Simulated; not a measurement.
## Which method gave which barrier?

Saddle point of CH₆ClFSi, closed shell (CH₅ClSi ([CH3][SiH2][Cl]) + HF → CH₅FSi ([CH3][SiH2][F]) + HCl; bonds formed: Si1–F7, Cl2–H6; bonds broken: Si1–Cl2, H6–F7), PBE0-D4/def2-TZVP structure:

```
atom    x (Å)    y (Å)    z (Å)
 Si1  -0.5100   0.1132  -0.5294
 Cl2   1.7380   0.6775  -1.3017
  H3  -0.6511  -0.5224  -1.8601
  H4  -1.8787   0.6291  -0.2561
  C5   0.0322  -0.9887   0.8554
  H6   0.9080   1.7995  -0.3991
  F7  -0.0265   1.9249   0.0534
  H8  -0.8074  -1.6271   1.1458
  H9   0.8778  -1.6117   0.5657
 H10   0.3177  -0.3944   1.7261
```

Program: an electronic-structure code. Basis: def2-TZVPP, with def2-QZVPP for the basis limit. Cores are frozen in the correlated methods. Extrapolation: Hartree–Fock as exp(−7.88 √X), correlation as X^−2.97. Four methods, as single points on the PBE0-D4 structures, gave these electronic barriers from the start structure: 1.194, 1.259, 1.407, 1.864 eV.

Q: The methods were, in alphabetical order, BLYP-D4, CCSD(T), HF, PBE0-D4. Which gave which? (A judgement: the text doesn't fix the answer.)

A: The calculation gives: BLYP-D4 1.194; PBE0-D4 1.259; CCSD(T) 1.407; HF 1.864 eV. For comparison, CCSD(T) at an estimated basis limit (MP2 extrapolated from triple and quadruple zeta, plus CCSD(T) − MP2 in triple zeta) gives 1.383 eV.

The T1 diagnostic stays at or below 0.011.

Labels in which every atom is bracketed show which atoms are joined, not bond orders.

For scale, one of the runs: CCSD(T)/def2-TZVPP, 230 basis functions, launched by `dft run in.yaml --threads 4 --pin off --events-out ev --progress --plain --max-ram 9574MiB`. Time: 2.7 min of wall clock on 4 CPU threads of an AMD EPYC; the host was shared. Peak host memory: 3.8 GiB.
